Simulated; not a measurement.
Dynamic dipole polarisability and lines of the berkelium ion Bk17+, [Hg]. All-electron calculation, scalar-relativistic Kohn-Sham, LB94 model potential, spin-unpolarised, spherical densities, finite nucleus; Fermi nuclear charge, rms radius of each element as measured or else 0.836 A^(1/3) + 0.57 fm. Program: a radial shooting solver on a logarithmic mesh with Libxc functionals. Time-dependent linear response with the Hartree and adiabatic LDA kernel, continuum included through the Sternheimer equations, no spin-orbit coupling, so fine structure and intercombination lines are absent. Lines are the poles of the dipole polarisability below minus the highest occupied eigenvalue, found on a grid refined at the orbital gaps; the lowest seven at most are given, and weak or close lines can be missed. The first line takes the name of the lowest orbital gap if no other gap lies below it; otherwise a line is named after a gap within 0.6 % of it, if that gap stands alone.

photon energy (eV),alpha (bohr^3)
0,0.9047
5.767,0.9108
28.833,1.111
51.899,6.184
74.965,-0.03014
98.031,0.4090
121.10,0.7570
144.16,1.737
167.23,5.964
190.30,-1.082
213.36,-0.5252
236.43,-0.3095

Lines (eV, oscillator strength): 54.287 (22.84 nm, 6s-6p), f = 1.96; 155.64 (7.966 nm, unassigned), f = 0.0458; 160.27 (7.736 nm, unassigned), f = 8.43; 168.52 (7.357 nm, unassigned), f = 5.10; 267.08 (4.642 nm, unassigned), f = 0.0442; 270.07 (4.591 nm, unassigned), f = 0.358. Higher lines, where found, are left out when the end of the mesh affects them. Those listed give 97 % of the static polarisability (sum of f/w^2). Orbital energy gaps for comparison: 6s-6p 50.116 eV; 5d-5f 134.73 eV; 5d-6p 154.47 eV; 6s-7p 164.96 eV; 6s-8p 223.86 eV.

Timing: the calculation behind this took 6.2 s (wall time) on one thread (processor not recorded).
